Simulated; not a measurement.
Species: the terbium ion Tb4+. Configuration: [Xe] 4f7.

Calculated with a radial shooting solver on a logarithmic mesh with Libxc functionals: Dirac Kohn-Sham, PBE, spin-unpolarised, spherical densities, finite nucleus; open shells fill j = l - 1/2 first; Fermi nuclear charge, rms radius 5.06 fm.

Energy parts (hartree):
total: -11714.8483
kinetic: 12811.0517
electron-nucleus: -28720.7512
Hartree: 4450.2315
exchange-correlation: -255.3803

Orbitals (lengths in bohr, moments of r in powers of bohr; <r^-3> diverges for s and p1/2; r(max) is where P^2 peaks):
1s1/2: occ. 2; eigenvalue (hartree) -1905.369; <1/r> 73.09; <r> 0.02151; r(max) 0.01364
2s1/2: occ. 2; eigenvalue (hartree) -317.3386; <1/r> 17.47; <r> 0.09097; r(max) 0.07767
2p1/2: occ. 2; eigenvalue (hartree) -301.6761; <1/r> 17.45; <r> 0.07590; r(max) 0.05859
2p3/2: occ. 4; eigenvalue (hartree) -274.2442; <1/r> 15.35; <r^-3> 10440; <r> 0.08285; r(max) 0.06452
3s1/2: occ. 2; eigenvalue (hartree) -71.96938; <1/r> 6.376; <r> 0.2390; r(max) 0.2200
3p1/2: occ. 2; eigenvalue (hartree) -65.15518; <1/r> 6.292; <r> 0.2286; r(max) 0.2073
3p3/2: occ. 4; eigenvalue (hartree) -59.49379; <1/r> 5.759; <r^-3> 2229; <r> 0.2418; r(max) 0.2198
3d3/2: occ. 4; eigenvalue (hartree) -47.74707; <1/r> 5.638; <r^-3> 375.7; <r> 0.2141; r(max) 0.1744
3d5/2: occ. 6; eigenvalue (hartree) -46.51248; <1/r> 5.506; <r^-3> 332.7; <r> 0.2182; r(max) 0.1779
4s1/2: occ. 2; eigenvalue (hartree) -15.84366; <1/r> 2.671; <r> 0.5401; r(max) 0.5047
4p1/2: occ. 2; eigenvalue (hartree) -13.16910; <1/r> 2.565; <r> 0.5509; r(max) 0.5083
4p3/2: occ. 4; eigenvalue (hartree) -11.89808; <1/r> 2.385; <r^-3> 501.7; <r> 0.5805; r(max) 0.5347
4d3/2: occ. 4; eigenvalue (hartree) -7.48687; <1/r> 2.170; <r^-3> 72.31; <r> 0.6125; r(max) 0.5405
4d5/2: occ. 6; eigenvalue (hartree) -7.25529; <1/r> 2.125; <r^-3> 63.12; <r> 0.6228; r(max) 0.5490
5s1/2: occ. 2; eigenvalue (hartree) -3.41653; <1/r> 1.053; <r> 1.270; r(max) 1.157
5p1/2: occ. 2; eigenvalue (hartree) -2.64308; <1/r> 0.9474; <r> 1.395; r(max) 1.247
5p3/2: occ. 4; eigenvalue (hartree) -2.44805; <1/r> 0.8877; <r^-3> 76.62; <r> 1.472; r(max) 1.317
4f5/2: occ. 6; eigenvalue (hartree) -2.00651; <1/r> 1.642; <r^-3> 9.684; <r> 0.7777; r(max) 0.5414
4f7/2: occ. 1; eigenvalue (hartree) -1.97296; <1/r> 1.625; <r^-3> 9.351; <r> 0.7863; r(max) 0.5460
5d3/2: occ. 0; eigenvalue (hartree) -1.39247; <1/r> 0.6688; <r^-3> 7.053; <r> 1.915; r(max) 1.640
5d5/2: occ. 0; eigenvalue (hartree) -1.37018; <1/r> 0.6574; <r^-3> 6.154; <r> 1.944; r(max) 1.667
6s1/2: occ. 0; eigenvalue (hartree) -1.18884; <1/r> 0.4605; <r> 2.811; r(max) 2.656

The highest occupied level is 4f7/2 at -53.687 eV. Summed over all electrons, <r^2> = 31.57 bohr^2, which gives a Langevin (diamagnetic) susceptibility term of -25 x 10^-6 cm^3/mol. The density falls to 0.001 e/bohr^3 at r = 3.07 bohr. The electron density at the nucleus is 6.868e+05 e/bohr^3.

The calculation behind this needed 0.16 s (wall time) on one thread (processor not recorded).
